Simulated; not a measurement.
Cost and result up the ladder for NbSe(OEt)3 (C6H15NbO3Se) (26 atoms). Charge 0, multiplicity 1. Geometry: r2SCAN-D4/def2-SVP.

Cartesian coordinates in Å:
```
Nb 0.034 -0.068 0.069
Se -0.510 1.490 -1.550
O -0.680 -1.734 -0.421
C -1.385 -2.506 -1.372
C -0.618 -2.616 -2.673
H -1.555 -3.504 -0.928
H -2.376 -2.044 -1.541
H -1.177 -3.227 -3.399
H -0.459 -1.617 -3.109
H 0.364 -3.087 -2.507
O -0.693 0.487 1.709
C -1.491 1.424 2.404
C -2.940 1.345 1.966
H -1.393 1.207 3.483
H -1.086 2.437 2.228
H -3.550 2.073 2.525
H -3.027 1.571 0.892
H -3.348 0.339 2.149
O 1.903 -0.182 0.200
C 3.163 0.303 -0.219
C 3.374 1.739 0.218
H 3.934 -0.359 0.215
H 3.230 0.217 -1.319
H 4.363 2.098 -0.107
H 2.605 2.390 -0.226
H 3.317 1.824 1.315
```

The program on 4 threads of Arm Neoverse V2 on a shared host. Times are rough, and most runs start from the orbitals of an earlier one. r2SCAN0-D4/def2-TZVP serves as the yardstick here, not as an exact answer. Differences are given only for rows in sets of like size (and for xTB, whose basis is part of the method), since another set adds its own error. Binding counts from free atoms at the same level (Nb sextet, Se triplet, O triplet, C triplet, H doublet; other spins of the atoms weren't run), without zero-point energy or a counterpoise term.

In the def2 sets Nb takes a core potential, while STO-3G treats all electrons; there is no spin–orbit coupling. Correlated methods freeze 18 core orbitals; core or outer-core shells of Nb, Se are correlated, in sets that lack core-valence functions. The rows differ in basis, and correlated rows in double-zeta sets carry the largest basis error.

Correlated methods converge slowly with the basis, most of all in double-zeta sets.

```
                          level  functions  wall time  binding energy per atom (eV)  difference from r2SCAN0-D4/def2-TZVP (eV)                         remarks
                      HF/STO-3G        105      1.8 s                          3.72                                          –                               –
                PBE-D4/def2-SVP        264      6.5 s                          4.39                                          –                               –
               PBE-D4/def2-TZVP        457       13 s                          4.34                                       0.19                               –
               PBE0-D4/def2-SVP        264       13 s                          4.28                                          –                               –
            revPBE-D4/def2-TZVP        457       13 s                          4.23                                       0.08                               –
                   MP2/def2-SVP        264       14 s                          4.14                                          –  test for broken spin undecided
            r2SCAN-D4/def2-TZVP        457       25 s                          4.24                                       0.09                               –
           r2SCAN0-D4/def2-TZVP        457       39 s                          4.15                                       0.00                               –
PBE0-D4/def2-TZVP (with forces)        457       45 s                          4.23                                       0.08                               –
```
